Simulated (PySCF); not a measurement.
F6Se, charge +1, doublet, at a GFN2-xTB geometry (a state made from the parent by changing its charge; the spin is typed, not shown lowest); PySCF with TPSS/3-21G.

This input is right and runs as meant.

Here is a job for PySCF.
```python
from pyscf import gto, scf, dft

mol = gto.Mole()
mol.atom = '''
    F     0.97457506   -1.34187171   -0.50462018
    Se   -0.01830579   -0.02215590   -0.00520098
    F     1.23203182    1.09081494   -0.49112291
    F    -1.25281179   -1.10992342    0.49100163
    F    -0.70622335    0.07384453   -1.58432304
    F     0.68996947   -0.08930163    1.57800609
    F    -0.98846126    1.32418917    0.50049870
'''
mol.basis = '3-21g'
mol.charge = 1
mol.spin = 1
mol.verbose = 4
mol.build()

mf = dft.UKS(mol)
mf.xc = 'tpss'
mf.kernel()
```

It converges to -2985.28555 Eh.

Edit:
```diff
 mol.charge = 1
-mol.spin = 1
+mol.spin = 3
 mol.build()
```

### Question
What happens when this is run?

### Answer
The spin was typed as 3, another state of the same parity. The run ends without an error, but with the wrong result: -2985.12249 Eh against -2985.28555 Eh for the correct input (102.3 kcal/mol). Signs: electrons (alpha, beta) 45, 42 in place of 44, 43; <S^2> 3.75 in place of 0.75.

Edit:
```diff
-mf = dft.UKS(mol)
+mf = dft.RKS(mol)
 mf.xc = 'tpss'
```

### Question
What happens when this is run?

### Answer
A restricted method was typed for an open shell, so PySCF silently runs restricted open-shell Kohn-Sham (ROKS) instead. That is a valid method for a doublet, but for this cation it doesn't converge in 50 cycles: `SCF not converged.`.

Edit:
```diff
 mol.charge = 1
-mol.spin = 1
 mol.build()
```

### Question
Predict the outcome of the edited job.

### Answer
spin was left out for an open shell. The program stops before any SCF cycle: `RuntimeError: Electron number 87 and spin 0 are not consistent`.

Edit:
```diff
 mol.charge = 1
-mol.spin = 1
+mol.spin = 2
 mol.build()
```

### Question
What happens when this is run?

### Answer
spin was given the multiplicity 2S+1, but PySCF reads 2S. The program stops before any SCF cycle: `RuntimeError: Electron number 87 and spin 2 are not consistent`.
